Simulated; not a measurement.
Reactions of C$_{2}$H$_{7}$BClN (`CNB(C)Cl`).

Computed with an electronic-structure code on PBE0-D4/def2-TZVP structures; ΔE is electronic, products minus reactants. CCSD(T)/CBS adds triple-zeta CCSD(T) − MP2 to the extrapolated MP2 energy (def2 sets, frozen cores). This one scheme is used for every species. def2 core potentials past Kr. For In, Se outer-core shells are correlated without core-valence functions, which leaves a few kJ/mol of doubt a bond. Scalar relativity is left out up to krypton. One conformer a species, not always the lowest.

Task: Order these by ΔE at CCSD(T)/CBS, lowest first. (An estimate is asked.)
A. `CNB(C)Cl` + `CCO` → `CCOB(C)Cl` + CH₃NH₂
B. `CNB(C)Cl` + `BNCC` → `BN(C)CC` + `CNBCl`
C. `CNB(C)Cl` + `[NH2][In]([Cl])[Cl]` → `C[NH][In]([Cl])[Cl]` + `CNBCl`
D. `CNB(C)Cl` + `CSCN` → `CNCSC` + `CB(N)Cl`
E. `CNB(C)Cl` + H₂Se → `CB(Cl)[SeH]` + CH₃NH₂
F. `CNB(C)Cl` + `OBCCl` → `COBCCl` + `CB(N)Cl`

Result: A (-1.9 kcal/mol), D (+0.5 kcal/mol), F (+7.5 kcal/mol), E (+15.8 kcal/mol), B (+17.8 kcal/mol), C (+21.3 kcal/mol).

Largest T1 diagnostic: 0.013, for `C[NH][In]([Cl])[Cl]`.

Wall times of runs on species here: PBE0-D4/def2-TZVP vibrational analysis (13 runs), 4.5 s to 17 min each. They ran on 2 to 4 threads of various AMD EPYC, Arm Neoverse and Intel Xeon processors (where recorded). Some shared hosts; development build.
